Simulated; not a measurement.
`[CH3][Ga]([SH])[CH2]F` + `CBS` → `CBSCF` + `[CH3][GaH][SH]`  (substitution at a C–Ga bond)

Calculated with an electronic-structure code (gas phase, PBE0-D4/def2-TZVP geometries, no zero-point term in ΔE). CBS: MP2 limit from def2 TZ/QZ plus the TZ coupled-cluster correction, frozen cores. Functionals use def2-TZVPP. For Ga outer-core shells are correlated without core-valence functions, which leaves a few kJ/mol of doubt a bond. Scalar relativity is left out up to krypton. One conformer a species, not always the lowest.

```tsv
species	B2PLYP energy (Eh)
`[CH3][Ga]([SH])[CH2]F`	-2502.21086
`CBS`	-464.02541
`CBSCF`	-602.53966
`[CH3][GaH][SH]`	-2363.69032
```

Problem. Work out ΔE.

Solution. ΔE = (-602.53966) + (-2363.69032) − (-2502.21086) − (-464.02541) = 0.00629 Eh = +3.9 kcal/mol. CCSD(T)/CBS gives +4.4 kcal/mol.

Largest T1 diagnostic among the species: 0.013.

In def2-TZVPP, CCSD(T) changes the Hartree–Fock value by +1.2 kcal/mol (the triples alone add −0.3 kcal/mol) and MP2 changes it by +1.0 kcal/mol.

Wall times of runs on species here: CCSD(T)/def2-TZVPP single point (4 runs), 24 s to 4.8 min each. They ran on 2 to 4 threads of Arm Neoverse V1 or Arm Neoverse V2 (where recorded). Some shared hosts; development build.
